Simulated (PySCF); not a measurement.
PySCF input:

```python
from pyscf import gto, scf, dft

mol = gto.M(
    atom='''
    Se    0.19742117   -0.16359053    0.58407614
    Cl    0.90839488    1.43153558   -0.62899113
    Cl   -1.25707067   -1.14350709   -0.61827994
    H    -0.78483133    0.66559362    1.34501945
    ''',
    basis='def2-tzvpd',
    charge=1,
    spin=0,
    verbose=4,
)

mf = dft.RKS(mol, xc='mn15').density_fit(auxbasis='def2-universal-jkfit')
mf.grids.level = 4
mf.conv_tol = 1e-9
mf.max_cycle = 100
mf.max_memory = 1500
mf.kernel()
if not mf.converged:
    mf = mf.newton()
    mf.kernel(mf.make_rdm1())
mf.analyze()
```

Which total energy does the run end on?

-3322.38124 Eh (MN15/def2-TZVPD).
